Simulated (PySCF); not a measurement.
**NMR problem set**

PySCF 2.14 calculation with geometry: GFN2-xTB and PBE0/pcSseg-1 with gauge-including orbitals; non-relativistic Hamiltonian, one computed conformer, in vacuum, fast rotation and ring inversion assumed for equivalent nuclei.

δ = σ(ref) − σ, references computed at the same level: $^{1}$H (σ = 31.72 ppm) and $^{13}$C (σ = 186.93 ppm) against TMS. Where no couplings were computed, multiplicities follow the n + 1 count of equivalent neighbours, and m marks all less simple cases (inequivalent or close neighbours, rings, F or P nearby). Acid and N–H amide carbonyl carbons lie up to 10 ppm further downfield in solution (hydrogen bonding). Shifts are as computed. Against solution values, carbons near 30 ppm lie about +3 ppm off and those near 130 ppm about +5 ppm. Of 1309 compounds with measured shifts, 239 miss one by over three times the rms of a fit or turn the order of signals round; such compounds aren't used in these exercises. OH and NH positions are gas-phase values without hydrogen bonding to other molecules.

Problem. C3H11NOSi3. $^{1}$H NMR (600 MHz, computed): δ 5.92 (sept, 1H), 3.73 (t, 2H), 3.56 (d, 6H), 2.54 (t, 2H). $^{13}$C{$^{1}$H} NMR (computed): δ 120.6, 67.7, 21.4. What is it?

Solution. SMILES N#CCCO[SiH]([SiH3])[SiH3]. The formula gives 2 degrees of unsaturation (no ring in the answer). 3 carbon signals for 3 carbons: no two carbons are equivalent. Carbon types of the structure: 1 × C, 2 × CH2, leaving 7 H on heteroatoms. δC 120.6: nitrile carbon; this is the usual window of a C≡N carbon, which has no attached hydrogen. δC 67.7: sp3 CH2 bonded to O; pulled downfield by the heteroatom. δC 21.4: sp3 CH2 α to a nitrile; a saturated carbon with 2 carbon neighbours and no heteroatom attached. δH 3.73: hydrogen on an sp3 CH2 bonded to O; its carbon carries O, which withdraws density.

The data come from this structure; uniqueness wasn't tested.

Problem. C3H8N2OSi2. $^{1}$H NMR (500 MHz, computed): δ 5.87 (br s, 2H), 3.67 (s, 3H), 0.68 (s, 3H). $^{13}$C{$^{1}$H} NMR (computed): δ 181.7, 128.3, -0.7. What is it?

Solution. `C[Si@]([SiH3])(C#N)C(N)=O`. Rings plus π bonds: 3 (no ring in the answer). 3 carbon signals for 3 carbons: no two carbons are equivalent. Carbon types of the structure: 2 × C, 1 × CH3, leaving 5 H on heteroatoms. δC 181.7: carbonyl carbon. δC 128.3: nitrile carbon; C≡N carbons fall here, among the sp2 signals but without a proton. δH 5.87: hydrogen on an amide-type nitrogen; exchangeable, gas-phase position. δH 0.68: hydrogen on a methyl carbon bonded to Si; an electropositive neighbour shields it, as in TMS itself.

The shifts were computed for this structure.

Problem. C3H11ClSi4. $^{1}$H NMR (500 MHz, computed): δ 4.67 (s, 2H), 3.78 (s, 6H), 2.04 (s, 3H). $^{13}$C{$^{1}$H} NMR (computed): δ 118.9, 77.5, 6.2. What is it?

Solution. SMILES CC#C[SiH2][Si]([SiH3])([SiH3])Cl. Rings plus π bonds: 2 (no ring in the answer). 3 carbon signals for 3 carbons: no two carbons are equivalent. Carbon types of the structure: 2 × C, 1 × CH3, leaving 8 H on heteroatoms. δC 118.9, 77.5: alkyne carbon. δC 6.2: propargylic methyl carbon; a saturated carbon with 1 carbon neighbour and no heteroatom attached. δH 4.67: hydrogen on a silicon bonded to C, Si. δH 3.78: hydrogen on a silicon bonded to Si.

The shifts were computed for this structure.

Timing: 3 timed runs behind this (PBE0/pcSseg-1 NMR shielding; inputs of 16 to 19 atoms) took 52 to 76 s of wall time each, on one thread of Arm Neoverse N1 or Arm Neoverse V1. The hosts were shared with other jobs.
